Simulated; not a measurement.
Consider the ligand exchange at a B–C bond: `BC(O)CO` + `NC(F)S` → `BNC(F)S` + `OCCO`.

Calculated with an electronic-structure code (gas phase, PBE0-D4/def2-TZVP geometries, no zero-point term in ΔE). CCSD(T)/CBS is the MP2 limit (def2-TZVPP, def2-QZVPP) plus CCSD(T) − MP2 in def2-TZVPP, frozen cores. This one scheme is used for every species. Functionals use def2-TZVPP. B3LYP here is the variant with VWN-RPA as its local correlation; programs differ in this. One conformer a species, not always the lowest. Close contacts that the SMILES don't draw, and that count in the energies: O···B 1.68 Å in `BC(O)CO`.

```
             level  ΔE (kJ/mol)  difference from CCSD(T)/CBS
            PBE-D4       -121.4                         11.2
           PBE0-D4       -126.8                          5.8
           ωB97X-V       -129.7                          2.9
           ωB97M-V       -128.9                          3.7
            B2PLYP       -135.1                         -2.5
               PBE       -120.9                         11.7
            r2SCAN       -124.7                          7.9
              PBE0       -126.4                          6.2
             B3LYP       -136.1                         -3.5
     HF/def2-TZVPP       -154.9                        -22.3
    MP2/def2-TZVPP       -130.5                          2.1
SCS-MP2/def2-TZVPP       -134.4                         -1.8
     HF/def2-QZVPP       -155.3                        -22.7
SCS-MP2/def2-QZVPP       -134.6                         -2.0
     MP2/CBS(def2)       -130.6                          2.0
    CCSD/CBS(def2)       -136.1                         -3.5
       CCSD(T)/CBS       -132.6                            0
```

Largest T1 diagnostic among the species: 0.013.

From PBE to PBE0 (25 % exact exchange), in def2-TZVPP and without D4, ΔE moves by −5.5 kJ/mol. In def2-TZVPP, CCSD(T) changes the Hartree–Fock value by +22.3 kJ/mol (the triples alone add +3.5 kJ/mol) and MP2 changes it by +24.3 kJ/mol.

CCSD(T)/CBS has its own doubt, a few kJ/mol and more with outer-core shells, so smaller differences from it don't rank the levels.

Wall-clock times of runs on species here (8 to 12 atoms): PBE-D4/def2-TZVPP single point (4 runs), 1.8 to 3 s each; wB97X-V/def2-TZVPP single point (4 runs), 5.5 to 7 s each; wB97M-V/def2-TZVPP single point (4 runs), 7.5 to 9 s each; MP2/def2-QZVPP single point (3 runs), 15 to 19 s each; PBE0-D4/def2-TZVP relaxation (4 runs), 22 to 57 s each; PBE0-D4/def2-TZVP vibrational analysis (2 runs), 85 s to 1.9 min each. They ran on 2 to 4 threads of AMD EPYC 7R13 or Arm Neoverse V2. The hosts were shared, so the times are rough. The program was a development build.
